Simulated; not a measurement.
Results of a calculation; reference values are marked as such.
All-electron atom: La II in [Xe] 5d2. Code: a radial shooting solver on a logarithmic mesh with Libxc functionals. Model: scalar-relativistic Kohn-Sham, TASK exchange with Perdew-Wang LDA correlation, spin-unpolarised, spherical densities, finite nucleus; meta-GGA in the generalised Kohn-Sham scheme; Fermi nuclear charge, rms radius 4.855 fm.

Local quantities along the radius. ELF = 1/(1 + alpha^2) is the electron localisation function; alpha = (tau - tau_W)/tau_unif compares the Pauli kinetic energy density with that of the uniform gas. tau is taken from the large components.

```
   r/bohr * ELF (the largest magnitude, 0.999, reaches the edge; | marks zero)
 0.001594 |                                                      *
 0.002144 |                                                      *
 0.002882 |                                                      *
 0.003875 |                                                      *
  0.00521 |                                                      *
 0.006949 |                                                      *
 0.009342 |                                                      *
  0.01256 |                                                     *
  0.01689 |                                                  *
   0.0227 |                                       *
  0.03052 |                     *
  0.04104 |                  *
  0.05518 |                              *
  0.07418 |                                        *
  0.09974 |                                  *
   0.1341 |                  *
   0.1803 |                           *
   0.2405 |                                        *
   0.3233 |                              *
   0.4346 |          *
   0.5844 |                                     *
   0.7857 |                                      *
    1.056 |               *
     1.42 |                         *
    1.909 |                                        *
    2.567 |                          *
    3.451 |    *
     4.64 |*
    6.239 *
    8.388 *
```

On this mesh the ELF has minima near r = 0.036, 0.13, 0.43, 1.2 bohr, which separate the shells, and maxima near 0.074 (0.75), 0.24 (0.75), 0.68 (0.77), 1.9 (0.75).

Timing: the run behind this needed 0.14 s of wall time on one thread (processor not recorded).
